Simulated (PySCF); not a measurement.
# Dipole moment and polarisability across levels of theory

C2H10AsNSi.
SMILES: `CC[AsH][SiH2]N`

PySCF, dipoles from the SCF density, polarisabilities from static response with core orbitals frozen. Geometry: PBE0-D3(BJ)/def2-SVP, one conformer, isolated molecule. Relativistic effects, spin–orbit coupling among them, are left out although an element past zinc is present.

Task: Compare the levels for these properties.

Result: 

```json
{"level": "LDA/def2-SVPD", "μ (D)": "0.814", "α (au)": "101.32", "anisotropy (au)": "29.61"}
{"level": "PBE/def2-SVPD", "μ (D)": "0.775", "α (au)": "99.65", "anisotropy (au)": "29.27"}
{"level": "B3LYP/def2-SVPD", "μ (D)": "0.835", "α (au)": "96.84", "anisotropy (au)": "27.23"}
{"level": "PBE0/def2-SVPD", "μ (D)": "0.842", "α (au)": "96.08", "anisotropy (au)": "27.07"}
{"level": "BHandHLYP/def2-SVPD", "μ (D)": "0.904", "α (au)": "93.44", "anisotropy (au)": "25.30"}
{"level": "CAM-B3LYP/def2-SVPD", "μ (D)": "0.890", "α (au)": "95.11", "anisotropy (au)": "25.86"}
{"level": "wB97X-D/def2-SVPD", "μ (D)": "0.899", "α (au)": "95.50", "anisotropy (au)": "25.88"}
{"level": "LC-wPBE/def2-SVPD", "μ (D)": "0.936", "α (au)": "92.78", "anisotropy (au)": "24.74"}
{"level": "HF/def2-SVPD", "μ (D)": "1.035", "α (au)": "90.16", "anisotropy (au)": "22.92"}
{"level": "PBE0/6-31G*", "μ (D)": "1.016", "α (au)": "79.80", "anisotropy (au)": "25.95"}
{"level": "PBE0/def2-SVP", "μ (D)": "0.890", "α (au)": "82.69", "anisotropy (au)": "24.05"}
{"level": "PBE0/def2-TZVP", "μ (D)": "0.859", "α (au)": "91.86", "anisotropy (au)": "26.95"}
```

The anisotropy is √(½[(α1 − α2)² + (α2 − α3)² + (α3 − α1)²]). The dipole runs from 0.77 D (PBE/def2-SVPD) to 1.03 D (HF/def2-SVPD). No reference polarisability is at hand; against PBE0 in the largest diffuse basis at hand (def2-SVPD) the other PBE0 rows deviate by 6-31G* -17%, def2-SVP -14%, def2-TZVP -4%. In one basis (def2-SVPD) the functionals order the polarisability from HF (lowest) to LDA (highest), a spread of 12%. With PBE0 the polarisability is 84.78 au without diffuse functions (mean of 6-31G*, def2-SVP and def2-TZVP) and 96.08 au with them (def2-SVPD).

Time and hardware: 12 timed runs behind this (inputs of 15 atoms) took 14 s to 2.5 min of wall time each (median 91 s), on one thread of Arm Neoverse V1 (where recorded). Of these: TDDFT PBE0/6-31G*, 14 s; TDDFT HF/def2-SVPD, 22 s; TDDFT PBE0/def2-TZVP, 42 s; TDDFT BHandHLYP/def2-SVPD, 2 min; TDDFT PBE/def2-SVPD, 2.1 min; TDDFT LC-wPBE/def2-SVPD, 2.5 min. Each time covers all that its run computed. Some hosts were shared with other jobs.
